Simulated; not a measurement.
Values are calculated unless marked as measured or tabulated.
U XVI, 77 electrons, occupied as [Xe] 4f14 5d9. Code: a radial shooting solver on a logarithmic mesh with Libxc functionals. Model: scalar-relativistic Kohn-Sham, BLYP, spin-polarised, spherical densities, finite nucleus; open shells are filled with parallel spins first (spin-orbit coupling, left out, can overturn this in heavy ions); Fermi nuclear charge, rms radius 5.8571 fm.

Unscreened Slater integrals over Kohn-Sham orbitals (eV). They are taken over the spin-up orbitals.

integral,value
"F0(5d,5d)",29.326
"F2(5d,5d)",15.678
"F4(5d,5d)",10.769
"F0(5d,5p)",31.062
"F2(5d,5p)",16.418
"G1(5d,5p)",20.537
"G3(5d,5p)",13.034
"F0(5d,5s)",32.325
"G2(5d,5s)",14.586
"F0(5p,5p)",33.269
"F2(5p,5p)",18.011
"F0(5p,5s)",34.943
"G1(5p,5s)",23.248
"F0(5s,5s)",37.030

Derived for the open shells (J is the average intra-shell exchange parameter used in DFT+U). 5d: Racah B = F2/49 - 5 F4/441 = 0.1979 eV, C = 35 F4/441 = 0.8547 eV, C/B = 4.32, F4/F2 = 0.687, J = (F2 + F4)/14 = 1.889 eV.

Run time: the calculation behind this needed 0.3 s on one thread (processor not recorded).
